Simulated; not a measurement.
Lv, configuration [Rn] 5f14 6d10 7s2 7p4 (a chosen configuration; the ground configuration is not known).

Calculated with a radial shooting solver on a logarithmic mesh with Libxc functionals: scalar-relativistic Kohn-Sham, PBEsol, spin-polarised, spherical densities, point nucleus; open shells are filled with parallel spins first (spin-orbit coupling, left out, can overturn this in heavy ions).

Energy parts (eV):
| part | energy |
|---|---|
| total | -1412140.27 |
| kinetic | 1996222.61 |
| electron-nucleus | -3881811.67 |
| Hartree | 493134.70 |
| exchange-correlation | -19685.91 |

Orbitals (lengths in bohr, moments of r in powers of bohr; <r^-3> diverges for s and p1/2):
orbital  occ.  eigenvalue (eV)  <r^-3>   <1/r>
1s up       1        -214574.3       -   215.7
1s down     1        -214574.2       -   215.7
2s up       1        -44554.22       -   50.52
2s down     1        -44554.22       -   50.52
2p up       3        -32097.64  138800   32.96
2p down     3        -32097.62  138800   32.96
3s up       1        -12040.45       -   17.59
3s down     1        -12040.44       -   17.59
3p up       3        -8745.088   37150   12.92
3p down     3        -8745.078   37150   12.92
3d up       5        -6981.515    3060   11.53
3d down     5        -6981.505    3060   11.53
4s up       1        -3510.067       -   7.602
4s down     1        -3510.054       -   7.602
4p up       3        -2450.077   10960   5.900
4p down     3        -2450.063   10960   5.900
4d up       5        -1780.524   855.1   5.253
4d down     5        -1780.510   855.1   5.253
4f up       7        -1177.825   200.7   4.880
4f down     7        -1177.812   200.7   4.880
5s up       1        -951.9612       -   3.601
5s down     1        -951.9358       -   3.601
5p up       3        -596.7538    3225   2.844
5p down     3        -596.7297    3225   2.844
5d up       5        -349.2810   225.1   2.435
5d down     5        -349.2508   225.2   2.435
5f up       7        -125.4317   40.56   2.019
5f down     7        -125.3912   40.57   2.019
6s up       1        -194.4821       -   1.671
6s down     1        -194.4169       -   1.671
6p up       3         -94.1901   713.1   1.263
6p down     3         -94.1307   713.2   1.264
6d up       5         -26.3311   33.25  0.9191
6d down     5         -26.1054   33.64  0.9242
7s up       1         -22.3281       -  0.6646
7s down     1         -21.6314       -  0.6724
7p up       3          -5.6641   65.48  0.4156
7p down     1          -4.5508   65.48  0.4127

The highest occupied level is 7p down at -4.551 eV. Spin moment in Bohr magnetons: 2. The density falls to 0.001 e/bohr^3 at r = 4.89 bohr.

Run on one thread of a shared host, so times are rough (Arm Neoverse N1): 0.58 s of CPU time, 0.59 s wall, 15 iterations on 2728 mesh points.
